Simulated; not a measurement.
Species: Sg. Configuration: [Rn] 5f14 6d4 7s2. All-electron calculation, Dirac Kohn-Sham, BLYP, spin-unpolarised, spherical densities, point nucleus; open shells fill j = l - 1/2 first. Program: a radial shooting solver on a logarithmic mesh with Libxc functionals.

X-ray form factor f0, the Fourier transform of the density (f0(0) = 106):

sin(theta)/lambda (1/angstrom),f0 (electrons)
0.05,104.500
0.1,100.707
0.15,95.895
0.2,90.873
0.25,85.940
0.3,81.189
0.4,72.429
0.5,64.862
0.6,58.515
0.8,48.824
1,41.900
1.25,35.528
1.5,30.531
2,22.702

Cost: the calculation behind this took 0.25 s (wall time) on one thread of Intel Xeon Platinum 8375C. The host was shared, so the time is rough.
